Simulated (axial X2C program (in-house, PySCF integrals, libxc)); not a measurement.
**DbB⁺ at several levels of theory**

Computed with an in-house all-electron X2C program for linear molecules (integrals from PySCF). Spin-free means the one-electron spin-free X2C Hamiltonian; two-component (2c) means X2C with spin–orbit coupling and atomic mean-field two-electron Coulomb and Gaunt terms, so the difference of the two also holds small scalar two-electron terms. Basis: Db dyall-cv3z [15s16p12d9f4g], B dyall-v3z [7s6p2d1f] (cores contracted in-house); Gaussian nuclei, density fitting, unrestricted open shells. Masses: Db 268 u (mass number), B 11.009 u.

State, spin-free: M_S = 3/2, Λ = 0 (beyond evenly filled blocks: σα, π+α, π-α); electrons by block: σα: 20, σβ: 19, π+α: 11, π+β: 10, π-α: 11, π-β: 10, δ+α: 5, δ+β: 5, δ-α: 5, δ-β: 5, φ+α: 2, φ+β: 2, φ-α: 2, φ-β: 2. Fragments: Db+ + B.

State, 2c: Ω = 1/2 (⟨Sz⟩ = 2.46, ⟨Lz⟩ = -1.96 at HF); electrons by block: 1/2: 30, -1/2: 29, 3/2: 16, -3/2: 16, 5/2: 7, -5/2: 7, 7/2: 2, -7/2: 2. Fragments: Db+ + B.

```tsv
Hamiltonian	level	Re (Å)	ωe (cm⁻¹)	ωexe (cm⁻¹)	Be (cm⁻¹)	De (eV)	D0 (eV)	k (mdyn/Å)	μ (D)
spin-free	PBE0	2.131	626.0	n/a	0.3509	3.07	3.03	2.44	-0.14
spin-free	HF	2.150	528.8	10.2	0.3449	1.28	1.24	1.74	-0.34
spin-free	CCSD	2.160	599.8	n/a	0.3417	2.39	2.36	2.24	n/a
spin-free	CCSD(T)	2.163	607.6	n/a	0.3409	2.58	2.54	2.3	n/a
spin-free	B3LYP	2.155	592.1	n/a	0.3432	2.80	2.77	2.18	0.03
2c	HF	2.099	671.7	6.9	0.3617	1.56	1.52	2.81	-1.77
```

Correlated methods: 7 electrons correlated (number of frozen shells: Db 6 s, 5 p, 3 d, 2 f; B 1 s), 323 virtual spin orbitals or spinors in MP2, 90 natural virtuals in coupled cluster.

Dipoles are positive if B is the positive end and refer to the centre of mass.

One determinant describes the state; a PBE0 search over occupations chose it and may have missed a lower one. Dissociation energies refer to the lowest single-determinant-based atoms at the same level and basis. CCSD and (T) use frozen natural virtuals with an MP2 correction for the truncation; (T) itself is uncorrected, so its De runs slightly low. PBE0 can misorder states that lie within some tenths of an eV, so this need not be the ground state of the molecule. The nearest other spin-free determinant of the search, M_S = 5/2, Λ = 2, lies 0.28 eV up at the distance of the search. With several unpaired electrons one determinant need not be a pure state. The T1 diagnostic is large, a sign of multireference character. With the outer-core shells frozen, correlated bond lengths of heavy atoms tend to come out a few hundredths of an ångström too long.

The spin-free and the 2c determinant differ in configuration, so the two halves of the table describe two states.

No reliable constants came from B3LYP (2c), CCSD (2c), CCSD(T) (2c), MP2 (2c), MP2 (spin-free), PBE0 (2c): no minimum in range, unconverged points, a curve that is not smooth, a change of character along it, or the two Hamiltonians disagreeing along it.

Rough cost a point (2c) on 1 thread(s) of a shared host, integrals apart: HF 2 s.

The whole task took 4.7 min on 1 thread of Arm Neoverse V1, on a shared host.
